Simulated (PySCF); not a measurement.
## Pa⁷⁹⁺: ionisation energy

Pa⁷⁹⁺ [Ne] 3s2 (1S) → Pa⁸⁰⁺ [Ne] 3s1 (2S), as a difference of total energies. Calculation: PySCF 2.14, in an even-tempered Gaussian basis (16 s from 29 bohr⁻², ratio 2.5; 12 p from 37 bohr⁻², ratio 2.5; 4 d from 130 bohr⁻², ratio 2.7; 4 f from 200 bohr⁻², ratio 2.7); the spin-free X2C one-electron Hamiltonian (Gaussian nucleus). Correlated levels: outer shells: 1s2 frozen; virtual orbitals above 40 to 60 times the deepest correlated orbital energy dropped. The calculations carry no spin-orbit coupling.

| method | ionisation energy (eV) |
| --- | --- |
| UHF | 11673.4 |
| MP2 (outer shells) | 11676.5 |
| SCS-MP2 (outer shells) | 11676.8 |
| CCSD (outer shells) | 11676.7 |
| CCSD(T) (outer shells) | 11676.7 |

**Question.** How much does correlation contribute at CCSD(T) (outer shells)?

**Answer.** 11676.7 − (11673.4) = 3.3 eV, measured against UHF.

Breit and QED terms and the two-electron picture change are absent.

For comparison: 11660 ± 140 eV (theoretical estimate listed by NIST; NIST Atomic Spectra Database, ionization energies).
